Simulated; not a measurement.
**Nudged elastic band run: CH3BN2O**

input.yaml

```yaml
crystal:
  periodic: [false, false, false]
  atoms:
    - { symbol: "N", position_ang: [1.557607, -1.675512, 1.325963] }
    - { symbol: C, position_ang: [0.831802, -0.980895, 0.720145] }
    - { symbol: B, position_ang: [-0.163759, -0.088356, -0.098462] }
    - { symbol: "N", position_ang: [0.101454, 1.284589, -0.232883] }
    - { symbol: O, position_ang: [-1.28062, -0.642311, -0.676982] }
    - { symbol: H, position_ang: [0.914443, 1.739406, 0.176559] }
    - { symbol: H, position_ang: [-0.517824, 1.903987, -0.756148] }
    - { symbol: H, position_ang: [-1.351003, -1.598108, -0.513992] }
basis:
  gaussian: { orbitals: def2-SVP }
hamiltonian:
  xc: pbe
neb:
  order_check: false
  images: 5
  f_tol: 0.03
  max_iterations: 60
  final_atoms:
    - { symbol: "N", position_ang: [1.84871152, -1.50574779, 1.47170528] }
    - { symbol: C, position_ang: [1.00538191, -1.00028095, 0.8328745] }
    - { symbol: B, position_ang: [-0.10038389, -0.28530563, -0.01628508] }
    - { symbol: "N", position_ang: [0.03672314, 1.10262028, -0.23378428] }
    - { symbol: O, position_ang: [-1.11867735, -1.07742258, -0.48123578] }
    - { symbol: H, position_ang: [0.82239649, 1.63176456, 0.14281914] }
    - { symbol: H, position_ang: [-0.61969554, 1.67071845, -0.76920754] }
    - { symbol: H, position_ang: [-1.78235628, -0.59354635, -1.00268624] }
  initial_path:
    images:
      - { positions_ang: [[1.557607, -1.675512, 1.325963], [0.831802, -0.980895, 0.720145], [-0.163759, -0.088356, -0.098462], [0.101454, 1.284589, -0.232883], [-1.28062, -0.642311, -0.676982], [0.914443, 1.739406, 0.176559], [-0.517824, 1.903987, -0.756148], [-1.351003, -1.598108, -0.513992]] }
      - { positions_ang: [[1.66815662, -1.67208967, 1.24862188], [0.87501328, -0.98425539, 0.70210136], [-0.1835538, -0.10670644, -0.03161774], [0.11007111, 1.29751876, -0.2518015], [-1.3620068, -0.67008559, -0.45691726], [0.6077521, 1.80063899, 0.32189521], [-0.21561902, 1.70435063, -0.93984281], [-1.40771349, -1.4265713, -0.64823915]] }
      - { positions_ang: [[1.77870624, -1.66866735, 1.17128076], [0.91822456, -0.98761577, 0.68405773], [-0.20334861, -0.12505688, 0.03522652], [0.11868821, 1.31044852, -0.27072001], [-1.44339359, -0.69786018, -0.23685253], [0.3010612, 1.86187199, 0.46723143], [0.08658596, 1.50471427, -1.12353761], [-1.46442397, -1.2550346, -0.7824863]] }
      - { positions_ang: [[1.88925586, -1.66524502, 1.09393965], [0.96143584, -0.99097616, 0.66601409], [-0.22314341, -0.14340732, 0.10207078], [0.12730532, 1.32337828, -0.28963851], [-1.52478039, -0.72563476, -0.01678779], [-0.0056297, 1.92310498, 0.61256764], [0.38879095, 1.3050779, -1.30723242], [-1.52113446, -1.0834979, -0.91673345]] }
      - { positions_ang: [[1.87574108, -1.61207928, 1.21986152], [0.97608453, -0.99407776, 0.72163423], [-0.18222357, -0.19070675, 0.06261883], [0.09711126, 1.24979228, -0.27102043], [-1.38941271, -0.84289737, -0.17160379], [0.27037903, 1.82599151, 0.45598481], [0.05262879, 1.42695808, -1.1278908], [-1.6082084, -0.92018071, -0.94538438]] }
      - { positions_ang: [[1.8622263, -1.55891353, 1.3457834], [0.99073322, -0.99717935, 0.77725436], [-0.14130373, -0.23800619, 0.02316687], [0.0669172, 1.17620628, -0.25240236], [-1.25404503, -0.96015997, -0.32641978], [0.54638776, 1.72887803, 0.29940198], [-0.28353338, 1.54883827, -0.94854917], [-1.69528234, -0.75686353, -0.97403531]] }
      - { positions_ang: [[1.84871152, -1.50574779, 1.47170528], [1.00538191, -1.00028095, 0.8328745], [-0.10038389, -0.28530563, -0.01628508], [0.03672314, 1.10262028, -0.23378428], [-1.11867735, -1.07742258, -0.48123578], [0.82239649, 1.63176456, 0.14281914], [-0.61969554, 1.67071845, -0.76920754], [-1.78235628, -0.59354635, -1.00268624]] }
```

Launched with:

```bash
$ dft run input.yaml --threads 1 --pin off --max-ram 2048MiB --backend cpu --events-out ev --progress --plain --runs-dir out
```

Output, in part (warnings, iteration lines, the closing report on the highest movable image, with atoms numbered from 0):

```
NEB end point (image 0): max|allowed force component| = 1.493e-2 eV/Å (the criterion of neb.relax_end_points is 1.000e-2)
NEB end point (image 6): max|allowed force component| = 1.283e-3 eV/Å (the criterion of neb.relax_end_points is 1.000e-2)
NEB iter   1: max|band force component| = 1.885e1 eV/Å  barrier→ = 3.6489 eV  barrier← = 3.5442 eV  Δτ_max = 0.1437 Å  (194 SCF iters)
NEB iter   2: max|band force component| = 2.943e0 eV/Å  barrier→ = 1.8950 eV  barrier← = 1.7903 eV  Δτ_max = 0.2000 Å  (185 SCF iters)
NEB iter   3: max|band force component| = 1.529e0 eV/Å  barrier→ = 1.5246 eV  barrier← = 1.4199 eV  Δτ_max = 0.1975 Å  (159 SCF iters)
NEB iter   4: max|band force component| = 1.553e0 eV/Å  barrier→ = 1.2128 eV  barrier← = 1.1081 eV  Δτ_max = 0.1002 Å  (171 SCF iters)
NEB iter   5: max|band force component| = 8.615e-1 eV/Å  barrier→ = 1.0664 eV  barrier← = 0.9617 eV  Δτ_max = 0.1968 Å  (160 SCF iters)
NEB iter   6: max|band force component| = 6.938e-1 eV/Å  barrier→ = 0.8326 eV  barrier← = 0.7279 eV  Δτ_max = 0.1965 Å  (151 SCF iters)
NEB iter   7: max|band force component| = 4.477e-1 eV/Å  barrier→ = 0.6385 eV  barrier← = 0.5338 eV  CI = image 3  Δτ_max = 0.1962 Å  (149 SCF iters)
NEB iter   8: max|band force component| = 6.700e-1 eV/Å  barrier→ = 0.5168 eV  barrier← = 0.4122 eV  CI = image 3  Δτ_max = 0.1965 Å  (147 SCF iters)
NEB iter   9: max|band force component| = 6.119e-1 eV/Å  barrier→ = 0.4265 eV  barrier← = 0.3218 eV  CI = image 3  Δτ_max = 0.1130 Å  (155 SCF iters)
NEB iter  10: max|band force component| = 2.597e-1 eV/Å  barrier→ = 0.3820 eV  barrier← = 0.2773 eV  CI = image 3  Δτ_max = 0.0864 Å  (149 SCF iters)
NEB iter  11: max|band force component| = 6.109e-1 eV/Å  barrier→ = 0.3964 eV  barrier← = 0.2918 eV  CI = image 3  Δτ_max = 0.0435 Å  (150 SCF iters)
NEB iter  12: max|band force component| = 1.717e-1 eV/Å  barrier→ = 0.3768 eV  barrier← = 0.2721 eV  CI = image 3  Δτ_max = 0.0206 Å  (152 SCF iters)
NEB iter  13: max|band force component| = 3.016e-2 eV/Å  barrier→ = 0.3743 eV  barrier← = 0.2696 eV  CI = image 3  Δτ_max = 0.0035 Å  (155 SCF iters)
NEB iter  14: max|band force component| = 1.177e-2 eV/Å  barrier→ = 0.3742 eV  barrier← = 0.2695 eV  CI = image 3  Δτ_max = 0.0000 Å  (288 SCF iters)
Total energy: -6778.12277448 eV, -249.0914175855 hartree
Atom 0 at     1.730224    -1.564890     1.446150 Å, force     0.004096     0.002529    -0.002138 eV/Å
Atom 1 at     0.913810    -0.958788     0.860333 Å, force    -0.008349    -0.005353     0.004880 eV/Å
Atom 2 at    -0.182802    -0.169976     0.055173 Å, force     0.011742    -0.000715    -0.004162 eV/Å
Atom 3 at     0.092491     1.170224    -0.260619 Å, force    -0.000960    -0.001971     0.002278 eV/Å
Atom 4 at    -1.377911    -0.787833    -0.263971 Å, force    -0.005687     0.002946     0.005141 eV/Å
Atom 5 at     0.951054     1.646117     0.017308 Å, force    -0.001713    -0.000268    -0.001008 eV/Å
Atom 6 at    -0.581742     1.759921    -0.750652 Å, force    -0.002255     0.001795    -0.002021 eV/Å
Atom 7 at    -1.453022    -1.151976    -1.159524 Å, force     0.003125     0.001036    -0.002970 eV/Å
Dipole moment:    -0.332349     0.664110    -0.711884 e Å
```

The run converged. A vibrational analysis at the climbing image gives one clearly imaginary mode, 528i cm⁻¹: a first-order saddle point.

Final band (atoms are numbered from 1 in the order of the input):

```tsv
image	path coordinate (Å)	energy (eV)	height of N4 over the plane of its neighbours (Å)
0	0.00	0.00	0.00
1	0.36	0.08	0.01
2	0.73	0.26	0.00
3	1.09	0.37	-0.02
4	1.39	0.29	-0.02
5	1.70	0.16	-0.01
6	2.00	0.10	0.00
```

Time of the run: 110 s on 1 thread of Intel(R) Xeon(R) Platinum 8488C (Sapphire Rapids), with other jobs on the host, peak memory 0.14 GiB.
